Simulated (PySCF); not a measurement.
## `Cl/C=C1/C[C@H](Cl)[Si@@H]1Cl`, C₄H₅Cl₃Si

Geometry (Å), atoms numbered from 1 in this order:
```xyz
13

Cl    1.0658   -1.5967   -2.7556
C     0.2382   -1.6672   -1.2508
C     0.1392   -0.6154   -0.4563
C    -0.5549   -0.5289    0.8844
C    -0.2402    0.9435    1.2092
Cl   -1.7123    1.9288    1.4423
Si    0.7011    1.1920   -0.4716
Cl   -0.1554    2.4056   -1.7996
H    -0.1809   -2.6396   -1.0322
H    -1.6254   -0.7151    0.8034
H    -0.1430   -1.2209    1.6186
H     0.3360    1.0624    2.1243
H     2.1273    1.4521   -0.3340
```

Computed, not measured: TDDFT CAM-B3LYP/aug-cc-pVDZ circular dichroism and optical rotation, one conformer, gas phase in PySCF 2.14.0. Geometry: GFN2-xTB.

Singlets 11 and 12 lie within 0.01 eV of each other, so their separate moments and overlaps can depend on how they mix.

Q: Draw the ECD and absorption spectra from the lowest 16 states, each a Gaussian of half-width 0.3 eV at 1/e height.

A: 
| E (eV) | λ (nm) | Δε (L mol⁻¹ cm⁻¹) | ε (L mol⁻¹ cm⁻¹) |
| --- | --- | --- | --- |
| 5.09 | 244 | -0.08 | 591 |
| 5.24 | 237 | +0.40 | 2690 |
| 5.39 | 230 | +3.39 | 7570 |
| 5.54 | 224 | +9.86 | 13100 |
| 5.69 | 218 | +14.71 | 14100 |
| 5.84 | 212 | +12.36 | 9320 |
| 5.99 | 207 | +6.59 | 3880 |
| 6.14 | 202 | +4.61 | 1210 |
| 6.29 | 197 | +7.68 | 734 |
| 6.44 | 193 | +11.30 | 1050 |
| 6.59 | 188 | +10.23 | 1420 |
| 6.74 | 184 | +3.37 | 1600 |
| 6.89 | 180 | -6.66 | 1820 |
| 7.04 | 176 | -16.00 | 2540 |
| 7.19 | 172 | -19.99 | 3620 |
| 7.34 | 169 | -19.34 | 4280 |
| 7.49 | 166 | -23.00 | 4220 |

Δε uses R in velocity form, ε uses f in length form. Only the states computed contribute, so the short-wavelength end is incomplete.

Timing: the PySCF run behind this (13 atoms in its input) took 3.9 min of wall time on one thread of Arm Neoverse V1, with a peak memory of 1.2 GiB. The host was shared with other jobs.
